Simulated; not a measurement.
`N/C=N/[SiH3]` + `CC[SiH2]F` → `F[SiH2]C[SiH3]` + `C/N=C\N`  (formal exchange of groups at the Si–N bond)

Calculated with an electronic-structure code (gas phase, PBE0-D4/def2-TZVP geometries, no zero-point term in ΔE). CCSD(T)/CBS is the MP2 limit (def2-TZVPP, def2-QZVPP) plus CCSD(T) − MP2 in def2-TZVPP, frozen cores. This one scheme is used for every species. Double bonds are as drawn, so ΔE can hold a change between cis and trans. DFT in def2-TZVPP. Each species was taken in one conformer, which may not be the lowest.

```
             level  ΔE (kJ/mol)
           ωB97X-V         67.4
           ωB97M-V         68.5
     HF/def2-TZVPP         82.2
SCS-MP2/def2-TZVPP         70.1
     HF/def2-QZVPP         82.6
    MP2/def2-QZVPP         70.1
     MP2/CBS(def2)         70.4
    CCSD/CBS(def2)         68.4
```

(1) What does CCSD(T)/CBS give? (Best estimate.)

Largest T1 diagnostic among the species: 0.014.

## Answers

(1) Computed: +66.4 kJ/mol. The listed levels differ from it by 1.0, 2.1, 15.8, 3.7, 16.2, 3.7, 4.0, 2.0 kJ/mol.

In def2-TZVPP, CCSD(T) changes the Hartree–Fock value by −16.9 kJ/mol (the triples alone add −2.0 kJ/mol) and MP2 changes it by −12.9 kJ/mol.

CCSD(T)/CBS has its own doubt, a few kJ/mol and more with outer-core shells, so smaller differences from it don't rank the levels.

Wall-clock times of runs on species here (10 to 11 atoms): PBE0-D4/def2-TZVPP single point (4 runs), 1.9 to 3 s each on 2 to 4 threads; PBE0-D4/def2-TZVP vibrational analysis (3 runs), 74 s to 1.7 min each on 2 threads, plus one NVIDIA H100 GPU for one of the runs. They ran on various AMD EPYC, Arm Neoverse and Intel Xeon processors. The hosts and some GPUs were shared with other jobs. The program was a development build.
